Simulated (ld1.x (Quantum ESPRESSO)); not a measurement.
LDA (PZ) ultrasoft dataset for protactinium (Pa), fully relativistic all-electron reference.

Pa, ultrasoft, made with ld1.x (Quantum ESPRESSO) 7.5 (LDA (PZ), fully relativistic). Core [Xe] 4f14 5d10 6s2, reference 5f2 6p6 6d1 7s0 7p0 (charge +2). Waves: 7s (bound, empty): rcut 3.20, rcutus 3.40 bohr; 7s channel at 2.2 Ry: rcut 3.20, rcutus 3.40 bohr; 6p (bound): rcut 2.55, rcutus 3.10 bohr; 7p (bound, empty): rcut 2.55, rcutus 3.10 bohr; 6d (bound): rcut 3.20, rcutus 3.70 bohr; 6d channel at -0.7 Ry: rcut 3.20, rcutus 3.70 bohr; 5f (bound): rcut 1.35, rcutus 1.40 bohr; 5f channel at 3.7 Ry: rcut 1.35, rcutus 1.40 bohr. Local part: all-electron potential smoothed inside 3.10 bohr (lloc = -1). Core correction: Bessel-smoothed model core, default radius (core density twice the valence density). Augmentation charge: PSQ, inside the norm-conserving radii.

Open shells are filled in proportion to 2j + 1 (rel_dist='average').

Poles of the logarithmic derivatives, all-electron (AE) and pseudo (PS). s: poles at -0.3, 3.8 (AE) and -1.7, -0.3, 3.9 (PS) Ry. p1/2: poles at -3.0, 0.3, 4.7 (AE) and -3.0, 0.4, 3.4 (PS) Ry. p3/2: poles at -2.4, 0.8 (AE) and -2.4, 0.1, 4.6 (PS) Ry. d3/2: poles at -0.8, 2.2 (AE) and -0.8, 0.5, 5.0 (PS) Ry. d5/2: poles at -0.7, 2.4 (AE) and -0.7, 1.2, 3.4 (PS) Ry. f5/2: poles at -1.1, 1.2, 4.8 (AE) and -1.1, 1.2, 4.8 (PS) Ry. f7/2: poles at -1.1, 1.2, 4.8 (AE) and -1.1, 1.2, 4.8 (PS) Ry. Test radius 3.99 bohr.

* Ghost test: ghost state, extra bound levels that the all-electron valence spectrum of the same l lacks: s at -22.6 eV (p3/2 not tested); a true bound ghost makes a file unfit for plane-wave use (spherical-Bessel basis up to 400 Ry, 20 bohr box)
* Configuration tests: test run stopped at test 1 of 7 (negative rho)
* Lowest eigenvalue of the overlap operator: -17618.48 (p3/2 channel); it is negative, so in a basis up to 400 Ry S is not positive definite and the file is unfit for use
* Density cutoff estimated by the generator: 368 Ry

Note: ghost state, extra bound levels that the all-electron valence spectrum of the same l lacks: s at -22.6 eV (p3/2 not tested). A true bound ghost makes a file unfit for plane-wave use. Its overlap operator is not positive definite in a basis up to 400 Ry (lowest eigenvalue p3/2 -17618.48), so the file is unfit for use: the generalised eigenproblem breaks down once the basis is large enough, and its test numbers describe a broken file.

Cost: the run behind this needed 2.1 s (wall time) on one thread (processor not recorded).
